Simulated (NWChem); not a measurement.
Molecule: InPH₆; SMILES of its parts P.[InH3]

```xyz
8

In     0.0000     0.0000     0.7504
H      1.2067     1.2445     0.9005
H     -1.6811     0.4228     0.9005
H      0.4744    -1.6672     0.9005
P      0.0000     0.0000    -2.0756
H      1.1965    -0.2964    -2.7793
H     -0.3416     1.1844    -2.7793
H     -0.8550    -0.8880    -2.7793
```
Atoms are numbered in this order, from 1.

Computed with NWChem. Structure relaxed at the PBE0/def2-SVP level. def2 effective core potentials on In; no spin-orbit coupling. Level M06-2X/def2-SVP: energy and gradient on several grids; changes count from the extra-fine grid, which is no exact limit either.

| grid | size of the energy change (μHa) | largest change of a gradient component (μHa/bohr) | time, medium = 1 (rough) |
|---|---|---|---|
| xcoarse | 4000 | 10000 | about 1 |
| coarse | 200 | 400 | about 1 |
| medium | 70 | 200 | about 1 |
| fine | 10 | < 30 | about 1 |
| xfine | < 10 | < 30 | 3 |
